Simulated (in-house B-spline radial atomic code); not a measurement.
The plutonium ion Pu⁺: [Xe] 4f14 5d9 5f7 6s2 6p6 7s1 (an excited or competing configuration)

Method: Dirac-Hartree-Fock, average of configuration, Fermi nucleus of rms radius 5.8948 fm. Calculated with an all-electron radial atomic-structure program (B-spline basis).

Effective charges: Z_r = [3n² - l(l+1)]/(2<r>) from the radius, Z_e = n√(-2ε) from the energy, and Slater's rules. Values are occupation-weighted means over j. An effective charge above Z reflects the relativistic contraction of the inner shells.

```csv
shell,electrons,ε (eV),<r> (bohr),Z_r,Z_e,Slater
1s,2,-122700,0.01323,113.41,94.96,93.70
2s,2,-23306,0.05468,109.74,82.78,89.85
2p,6,-19621,0.05117,97.71,75.95,89.85
3s,2,-6017.2,0.1424,94.84,63.09,82.75
3p,6,-4969.5,0.1462,85.52,57.33,82.75
3d,10,-3918,0.1348,77.91,50.91,72.85
4s,2,-1605.3,0.3089,77.70,43.45,66.25
4p,6,-1253,0.3307,69.54,38.39,66.25
4d,10,-856.32,0.3455,60.78,31.73,54.85
4f,14,-462.54,0.3401,52.93,23.32,43.45
5s,2,-379.47,0.643,58.32,26.41,36.35
5p,6,-264.66,0.7177,50.86,22.05,36.35
5d,9,-130.49,0.8444,40.86,15.48,23.20
6s,2,-66.01,1.437,37.59,13.22,11.15
6p,6,-35.61,1.756,30.18,9.71,11.15
5f,7,-14.539,1.338,23.55,5.17,14.90
7s,1,-10.762,3.995,18.40,6.23,3.20
```

The least bound orbital is 7s1/2 at -10.76 eV, and it is also the most diffuse (<r> = 3.995 bohr). The part-filled 5d shell lies below the filled 6p shell in orbital energy.

Spin-orbit splittings of the orbital energies (j = l + 1/2 above j = l - 1/2 when positive): 2p 4266 eV, 3p 998.4 eV, 3d 198.7 eV, 4p 266.4 eV, 4d 49.01 eV, 4f 12.85 eV, 5p 64.64 eV, 5d 9.907 eV, 6p 11.15 eV, 5f 1.091 eV.

For the 1s electron the small component carries 13.4 % of the norm, the zero-frequency Breit interaction raises the level by 551 eV, self-energy by 382.3 eV, and vacuum polarisation lowers it by 98.31 eV.

The density falls to 0.001 bohr⁻³ at 4.609 bohr; Σ<r²> = 75.322 bohr² gives, by the non-relativistic formula and without the paramagnetism of open shells, a Langevin diamagnetic susceptibility of -59.65×10⁻⁶ cm³/mol.

The calculation behind this took 1.4 s on one thread (processor not recorded).
